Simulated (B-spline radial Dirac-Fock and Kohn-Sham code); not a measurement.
# Compton profile of Cf³⁰⁺

System: californium as Cf³⁰⁺ in the configuration [Xe] 4f14.

Input of the calculation (task.json; shells as n, l, electrons):

```json
{"items": [{
  "Z": 98,
  "q": 30,
  "cfg": [[1, 0, 2], [2, 0, 2], [2, 1, 6], [3, 0, 2], [3, 1, 6], [3, 2, 10], [4, 0, 2], [4, 1, 6], [4, 2, 10], [4, 3, 14], [5, 0, 2], [5, 1, 6]],
  "A": 251,
  "rrms": 5.8435,
  "do": ["scatter"],
  "s": [0.0, 0.07, 0.09, 0.11, 0.14, 0.17, 0.22, 0.27, 0.34, 0.42, 0.52, 0.65, 0.8, 1.0, 1.24, 1.55, 1.93, 2.4, 2.98, 3.71, 4.62, 5.74, 7.14],
  "pz": [0, 0.1, 0.14, 0.2, 0.28, 0.4, 0.56, 0.79, 1.1, 1.6, 2.2, 3.1, 4.4, 6.2, 8.7, 12.0, 17.0, 24.0, 35.0, 49.0, 69.0],
  "hv_scatter": [1000, 2000, 5000, 17479.3, 100000, 200000, 500000, 1000000]
}]}
```

Run with: `python xray_run.py task.json out`

Level of theory: the impulse approximation on Dirac-Fock orbitals of the configuration average with a finite nucleus; an atomic code on a B-spline grid. pz is in atomic units of momentum; subshell profiles are per electron, for a selection of subshells; open shells are spread over both j values by their weights.

```
  pz  J total   J 2p3/2   J 3s1/2   J 4f7/2   J 5p3/2
   0    3.535    0.0141    0.0530    0.0414     0.130
 0.4    3.521    0.0141    0.0529    0.0414     0.130
0.56    3.507    0.0141    0.0528    0.0414     0.130
0.79    3.479    0.0141    0.0525    0.0414     0.130
 1.1    3.426    0.0141    0.0521    0.0414     0.128
 1.6    3.300    0.0141    0.0512    0.0414     0.120
 2.2    3.096    0.0141    0.0496    0.0414     0.103
 3.1    2.741    0.0141    0.0464    0.0413    0.0655
 4.4    2.315    0.0141    0.0407    0.0410    0.0245
 6.2    1.923    0.0141    0.0315    0.0387    0.0142
 8.7    1.388    0.0140    0.0194    0.0308   0.00923
  12   0.8560    0.0137   0.00903    0.0177   0.00208
  17   0.4675    0.0126   0.00426   0.00581   0.00149
  24   0.2305    0.0102   0.00390   0.00106  0.000393
  35  0.09535   0.00600   0.00171  8.56e-05  0.000114
  49  0.03967   0.00252  0.000291  5.46e-06  8.03e-05
  69  0.01557  0.000681  0.000124    < 1e-6  2.39e-05
```

J(0) = 3.535. The 5p3/2 subshell gives the largest part, 15 %.

Mean momentum ⟨p⟩ by subshell (a.u.): 1s1/2 127, 2s1/2 44.9, 2p1/2 57.8, 2p3/2 44.5, 3s1/2 22.0, 3p1/2 26.1, 3p3/2 22.1, 3d3/2 26.6, 3d5/2 25.5, 4s1/2 11.9, 4p1/2 13.4, 4p3/2 11.8, 4d3/2 13.3, 4d5/2 12.9, 4f5/2 14.3, 4f7/2 14.1, 5s1/2 6.76, 5p1/2 7.35, 5p3/2 6.73.
